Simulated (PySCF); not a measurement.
# Finite-field polarisability of Sb⁻ (antimony, charge -1)

[Kr] 4d10 5s2 5p4, high-spin 3P determinant. All numbers are calculated (PySCF 2.14, scalar relativity through the core potential, in aug-cc-pwCVTZ-PP with ECP28MDF). Frozen: 4s2 4p6 4d10. Energy changes in a uniform field (μhartree):

| axis | F (au) | HF | MP2 | CCSD | CCSD(T) |
| --- | --- | --- | --- | --- | --- |
| x | 0.0015 | -102.857 | -108.693 | -109.088 | -110.920 |
| x | 0.003 | -411.719 | -435.097 | -436.712 | -444.054 |
| y | 0.0012 | -108.191 | -114.614 | -114.375 | -117.409 |
| y | 0.0024 | -433.777 | -458.585 | -458.154 | -470.188 |

By symmetry the remaining axis equals x.

Question: Derive α along x at CCSD(T) from the two fields.

Answer: With ΔE = −αF²/2 − γF⁴/24, α = −(16 ΔE(F) − ΔE(2F))/(6F²) = 98.57 bohr³.

Question: And the mean polarisability at each level?

Answer: The components xx, yy, zz at CCSD(T) are 98.57, 163.0, 98.57, the third axis being equal by symmetry to one of the two computed. Means: HF 111.0, MP2 117.5, CCSD 117.6, CCSD(T) 120.0 bohr³.

The polarisability of an anion needs two sets of diffuse s and p functions; this basis lacks them, so these values show the method and not the converged property.
